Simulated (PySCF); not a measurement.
A geometry optimisation was started from the structure below. [ZrH3]+, start shape: T-shaped.

```xyz
4

Zr    -0.5173     0.0000     0.0000
H     -0.5173     0.0000     2.0693
H     -0.5173     0.0000    -2.0693
H      1.5519     0.0000     0.0000
```
Charge +1, spin multiplicity 1.

Level of theory: PBE0-D3(BJ)/def2-SVP with def2 ECPs, restricted, density fitting as run in PySCF 2.14.0.

After 11 energy evaluations the energy has fallen by 59.4 kcal/mol and the intended bonds are there, in a shape that is trigonal planar. The end point (D3h): first-order saddle, 523i cm⁻¹. The lowest imaginary mode moves mainly H2, H3, H4.
Pushed off the saddle, the structure relaxes by a further 5.98 kcal/mol and now the bonds are those of the previous point, in a shape that is pyramidal, angles summing to 317° (now against before: sorted bond angles differing by up to 14°). The end point (C3v): minimum.

Final geometry:
```xyz
4

Zr     0.0000     0.3775    -0.0001
H     -0.8225    -0.3237     1.4248
H     -0.8226    -0.3237    -1.4248
H      1.6453    -0.3236    -0.0001
```

Bonds are judged by distance (1.2 times the sum of covalent radii, 1.32 for bridging hydrogen, 1.5 where pieces are held stiffly; atoms across a flat four-ring of two O, N, S or halogen bridges, and doubly bridged s-block atoms, are not joined).
